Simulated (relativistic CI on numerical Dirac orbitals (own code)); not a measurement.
# Lv XLIX: sensitivity of the levels to the model

Base calculation: Dirac-Coulomb-Breit CI, KLI orbitals optimised for each configuration, a model potential for QED, unscaled Slater integrals.

Configuration list (outside the closed core [Kr] 4d10 4f14): 5s²5p⁶, 5s²5p⁵5d, 5s²5p⁵5f, 5s5p⁶5d, 5s²5p⁵5g, 5s5p⁶5f, 5s²5p⁵6s, 5s5p⁶5g, 5p⁶5d², 5p⁵5d³, 5p⁵5d²5f, 5p⁵5d²5g, 5p⁵5d²6s. Double excitations out of closed p, d and f shells are left out; levels of such configurations are missing from the list, as are those of other unlisted configurations, and high levels can miss mixing partners.

Variants: (1) valence Slater integrals scaled by 0.9; (2) QED terms removed. Shifts of the energy above 5s²5p⁶ ¹S0, in eV, for the lowest level and the first level of each name with at least 55 % of one term (blank where a level changes its place among those of its configuration and J or its character, or is not in the variant):

| Level | Base | Δ(1) | Δ(2) |
| --- | --- | --- | --- |
| 5s²5p⁶ ¹S0 | 0.000 | 0.000 | 0.000 |
| 5s²5p⁵5d ³P°0 | 174.316 | +0.829 | +0.666 |
| 5s²5p⁵5d ³P°1 | 180.044 | +0.361 | +0.665 |
| 5s²5p⁵5d ³F°4 | 230.656 | +0.495 | +0.581 |
| 5s²5p⁵5d ³D°3 | 238.043 | -0.263 | +0.581 |
| 5s²5p⁵5d ¹P°1 | 256.102 | -2.068 | +0.583 |
| 5s²5p⁵5f ³D1 | 460.848 | +0.759 | +0.727 |
| 5s²5p⁵5f ³D2 | 466.246 | +0.289 | +0.718 |
| 5s²5p⁵5f ³G4 | 466.662 | +0.090 | +0.716 |
| 5s²5p⁵5f ³G5 | 478.769 | +0.341 | +0.667 |
| 5s²5p⁵5f ³F4 | 485.222 | -0.312 | +0.667 |
| 5s²5p⁵5f ¹D2 | 488.492 | -0.719 | +0.673 |
| 5s²5p⁵5d ³F°2 | 513.336 | +0.439 | +0.772 |
| 5s²5p⁵6s ³P°2 | 576.628 | +0.044 | -0.611 |
| 5s²5p⁵6s ¹P°1 | 579.345 | -0.238 | -0.631 |
| 5s5p⁶5d ³D1 | 648.251 | +0.090 | +2.689 |
| 5s5p⁶5d ³D2 | 651.019 | -0.090 | +2.690 |
| 5s5p⁶5d ³D3 | 699.467 | +0.368 | +2.593 |
| 5s²5p⁵5g ³F°2 | 701.446 | +0.546 | +0.653 |
| 5s²5p⁵5g ³F°3 | 705.094 | +0.272 | +0.645 |
| 5s5p⁶5d ¹D2 | 706.128 | -0.388 | +2.612 |
| 5s²5p⁵5g ³H°6 | 706.452 | +0.266 | +0.631 |

At this charge energies of transitions that change n are usually good to better than 1 %, and those within a shell (Δn = 0) to a few per cent.

Ionisation energy from the two ground configurations alone: base 2121.55 eV; QED terms removed 2122.09 eV.

LS names give the leading component of a level, which can be under half, so a name can repeat, a term be missing and a line seem to break the LS rules.

Cost: 3 timed runs behind this needed 1.6 to 2.2 s of wall time each, on one thread of Arm Neoverse N1. The hosts were shared with other jobs, which can slow a run.
